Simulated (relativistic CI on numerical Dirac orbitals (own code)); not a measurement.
# What each ingredient does to the levels of Fr¹²⁺

Base calculation: Dirac-Coulomb-Breit CI, orbitals from a KLI potential per configuration, model QED (radiative potential, 1s self-energy scaled to tabulated hydrogen-like ionisation energies), unscaled Slater integrals.

Configuration list (outside the closed core [Kr] 4d10 4f14): 5s²5p⁶5d⁷, 5s²5p⁶5d⁶5f, 5s²5p⁶5d⁶6s, 5s²5p⁵5d⁸, 5s²5p⁶5d⁶6p, 5s²5p⁶5d⁶5g, 5s²5p⁶5d⁵6s6p, 5s5p⁶5d⁸, 5s²5p⁶5d⁵5f6s, 5s²5p⁵5d⁷5f, 5s²5p⁶5d⁶6d, 5s²5p⁶5d⁶7s, 5s²5p⁵5d⁷5g, 5s²5p⁶5d⁶7p, 5s²5p⁵5d⁷6s, 5s²5p⁶5d⁶6f, 5s5p⁶5d⁷5f, 5s²5p⁶5d⁶8s, 5s²5p⁶5d⁶8p, 5s²5p⁶5d⁶7f, 5s²5p⁶5d⁵6s², 5s²5p⁶5d⁴5f6s², 5s²5p⁶5d⁴6s²6p, 5s²5p⁶5d⁴5g6s², 5p⁶5d⁹, 5p⁵5d¹⁰. Double excitations out of closed p, d and f shells are left out; levels of such configurations are missing from the list, as are those of other unlisted configurations, and high levels can miss mixing partners. These lack a partner that the ground configuration has and come out too high: 5s²5p⁵5d⁷5f, 5s²5p⁵5d⁷5g, 5s²5p⁵5d⁷6s.

Variants: (1) P86 correlation estimate; (2) configuration mixing switched off; (3) Breit term removed. Shifts of the energy above 5s²5p⁶5d⁷ ⁴F9/2, in cm⁻¹, for the lowest level and the first level of each name with at least 55 % of one term (blank where a level changes its place among those of its configuration and J or its character, or is not in the variant):

```
             Level    Base   Δ(1)    Δ(2)   Δ(3)
   5s²5p⁶5d⁷ ⁴F9/2       0      0       0      0
   5s²5p⁶5d⁷ ⁴F7/2   40185     -2    -727   +826
   5s²5p⁶5d⁷ ⁴P5/2   56480     +7    -465   +855
   5s²5p⁶5d⁷ ⁴P1/2   61712     +5    -433   +802
  5s²5p⁶5d⁷ ²H11/2   65457     +4    +882   +924
   5s²5p⁶5d⁷ ²G7/2   72660     +6    +110   +944
   5s²5p⁶5d⁷ ²F5/2   83529    +16    +655   +784
   5s²5p⁶5d⁷ ²H9/2  107923     +1    -185  +1760
   5s²5p⁶5d⁷ ²P1/2  108146     +3    -777  +1674
   5s²5p⁶5d⁷ ²D3/2  111096    +11   -1214  +1043
   5s²5p⁶5d⁷ ²F7/2  115702     +9     +37  +1642
 5s²5p⁶5d⁶6s ⁶D9/2  457853  +6770  -16864   -587
 5s²5p⁶5d⁶6s ⁶D7/2  493360  +6771  -16687   +108
5s²5p⁶5d⁶6s ⁴H13/2  516232  +6772  -16696   +256
 5s²5p⁶5d⁶6s ⁴F3/2  528500  +6771  -16521   +168
 5s²5p⁶5d⁶6s ²F5/2  558525  +6774  -16073   +143
5s²5p⁶5d⁶6s ²I13/2  570565  +6773  -16574  +1121
5s²5p⁶5d⁶6s ²I11/2  575297  +6774  -16311  +1148
```

At this charge energies of transitions that change n are usually good to better than 1 %, and those within a shell (Δn = 0) to a few per cent. Terms inside the open d or f shell come out 10 to 20 % too wide with unscaled integrals. Levels and lines within the n = 5 or 6 shells can be off by up to 10 % or somewhat more, and those that change n by about 2 %, since core polarisation is missing.

Ionisation energy from the two ground configurations alone: base 245.708 eV; P86 correlation estimate 247.443 eV. The NIST ASD value (theoretical) is 245 eV.

LS names give the leading component of a level, which can be under half, so a name can repeat, a term be missing and a line seem to break the LS rules.

Cost: 4 timed runs behind this needed 5.1 to 6 s of wall time each, on one thread of Intel Xeon 6975P-C (Granite Rapids). The hosts were shared, so the times are rough.
